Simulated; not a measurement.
Ionisation ladder of lawrencium, from Lr44+ to Lr65+. Each ion is in the ground configuration listed by NIST, and IE = E(next ion) - E(this ion). Calculated with a radial shooting solver on a logarithmic mesh with Libxc functionals: non-relativistic Kohn-Sham, PBE, spin-polarised, spherical densities, point nucleus; open shells are filled with parallel spins first (spin-orbit coupling, left out, can overturn this in heavy ions); relativity is left out, which matters for an element this heavy.

| species | configuration | IE, Delta-SCF (eV) | <r> HOMO (bohr) | IE, NIST (eV) | kind | error (eV) |
|---|---|---|---|---|---|---|
| Lr44+ | [Kr] 4d10 4f13 | 2287.9 | 0.272 | 2100 | theory | +187.9 |
| Lr45+ | [Kr] 4d10 4f12 | 2367.7 | 0.270 | 2190 | theory | +177.7 |
| Lr46+ | [Kr] 4d10 4f11 | 2448.4 | 0.268 | 2290 | theory | +158.4 |
| Lr47+ | [Kr] 4d10 4f10 | 2529.9 | 0.266 | 2380 | theory | +149.9 |
| Lr48+ | [Kr] 4d10 4f9 | 2612.3 | 0.264 | 2470 | theory | +142.3 |
| Lr49+ | [Kr] 4d10 4f8 | 2695.5 | 0.262 | 2570 | theory | +125.5 |
| Lr50+ | [Kr] 4d10 4f7 | 2800.2 | 0.259 | 2670 | theory | +130.2 |
| Lr51+ | [Kr] 4d10 4f6 | 2886.3 | 0.257 | 2780 | theory | +106.3 |
| Lr52+ | [Kr] 4d10 4f5 | 2973.3 | 0.256 | 2860 | theory | +113.3 |
| Lr53+ | [Kr] 4d10 4f4 | 3061.2 | 0.254 | 2960 | theory | +101.2 |
| Lr54+ | [Kr] 4d10 4f3 | 3149.9 | 0.252 | 3060 | theory | +89.9 |
| Lr55+ | [Kr] 4d10 4f2 | 3239.3 | 0.250 | 3150 | theory | +89.3 |
| Lr56+ | [Kr] 4d10 4f1 | 3329.6 | 0.249 | 3250 | theory | +79.6 |
| Lr57+ | [Kr] 4d10 | 3753.3 | 0.275 | 3741 | theory | +12.3 |
| Lr58+ | [Kr] 4d9 | 3835.2 | 0.274 | 3821 | theory | +14.2 |
| Lr59+ | [Kr] 4d8 | 3917.4 | 0.272 | 3906 | theory | +11.4 |
| Lr60+ | [Kr] 4d7 | 3999.9 | 0.271 | 3996 | theory | +3.9 |
| Lr61+ | [Kr] 4d6 | 4082.5 | 0.270 | 4082 | theory | +0.5 |
| Lr62+ | [Kr] 4d5 | 4186.8 | 0.268 | 4165 | theory | +21.8 |
| Lr63+ | [Kr] 4d4 | 4271.7 | 0.267 | 4360 | theory | -88.3 |
| Lr64+ | [Kr] 4d3 | 4357.0 | 0.266 | 4448 | theory | -91.0 |
| Lr65+ | [Kr] 4d2 | 4442.4 | 0.265 | 4540 | theory | -97.6 |

Reference values: NIST Atomic Spectra Database (exp. = measured, semi-emp. = semi-empirical, theory = theoretical value adopted there). The ionisation energy per charge of the ion left behind rises most, in proportion, at Lr57+ ([Kr] 4d10), from 58.414 to 64.712 eV. Relativity is left out here, which matters for elements this heavy. Open shells are spherical and high-spin; term and fine-structure splittings are not resolved.

Cost: 23 timed runs behind this took 0.12 to 0.18 s of wall time each (median 0.15 s), on one thread (processor not recorded).
